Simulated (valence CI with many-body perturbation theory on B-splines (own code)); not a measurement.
## Lv⁹³⁺: magnetic and hyperfine properties of the levels

Computed by configuration interaction combined with many-body perturbation theory (CI+MBPT): five valence electrons over a frozen Dirac-Fock core [Ar], a basis of 7 s, 7 p, 8 d, 6 f, 4 g, 1 h functions for each j, with the one-electron correlation potential Σ1 (screened to all orders), the two-electron term Σ2, the three-electron term Σ3, Breit, model QED; selected single and double excitations, second order for the rest, scaled by the run's own slope (own B-spline code, finite nucleus).

No measured spectrum was set against this ion. As an estimate, large intervals hold to a few tenths of a per cent, small ones and those within an open d or f shell to about a per cent. Excitations out of the core, of the other parity, are not computed and may begin above about 466 eV (a cautious bound); beyond it only levels of the ground parity were kept, without lifetimes. Only levels of the ground parity were solved; by the run's estimate the other parity begins above the list, which can be wrong where configurations are misplaced. The start configuration was taken from a lighter ion of the sequence.

A/g_I is the dipole constant over the nuclear g factor μ/I (μ in nuclear magnetons, uniformly magnetised nucleus), B/Q the quadrupole constant per barn. Both hold the static response of the core; the bare values leave it out. Large factors of s and p1/2 electrons are usually good to 5 to 10 %; those of open d and f shells near neutrality can be off by tens of per cent, and small factors of p3/2, d and f electrons come from cancelling terms and can be off by a factor of two or in sign, in half-filled shells by more. B is blank for J = 1/2, where it vanishes, and for nearly pure S terms. Energies count from the lowest level.

Levels are named by their leading jj configuration (3d3/2^4 stands for four electrons in 3d with j = 3/2), which in mixed levels can hold well under half, so a name can repeat and another be missing. Letters in brackets count levels of one name in rising energy.

```tsv
Level	E (Ry)	g	A/g_I (MHz)	A/g_I bare	B/Q (MHz/b)	B/Q bare
(3d3/2^4 3d5/2) J=5/2	0.000	1.182	184000	191000	407000	401000
(3d3/2^3 3d5/2^2) J=5/2 [a]	41.364	1.277	95200	103000	111000	108000
(3d3/2^3 3d5/2^2) J=11/2	42.352	1.061	286000	292000	-112000	-116000
(3d3/2^3 3d5/2^2) J=7/2 [a]	42.556	1.140	211000	217000	428000	425000
(3d3/2^3 3d5/2^2) J=3/2 [a]	43.074	1.063	294000	300000	364000	361000
(3d3/2^3 3d5/2^2) J=9/2	43.397	1.101	249000	255000	463000	459000
(3d3/2^3 3d5/2^2) J=5/2 [b]	44.117	1.096	255000	261000	-53300	-52300
(3d3/2^3 3d5/2^2) J=7/2 [b]	44.603	1.033	313000	318000	-496000	-493000
(3d3/2^3 3d5/2^2) J=1/2	45.117	1.626	-190000	-178000		
(3d3/2^3 3d5/2^2) J=3/2 [b]	47.527	0.798	516000	520000	-536000	-533000
```

Run time: the calculation behind this needed 30 s (wall time) on one thread of Intel Xeon at 2.3 GHz. The host was shared, so the time is rough.
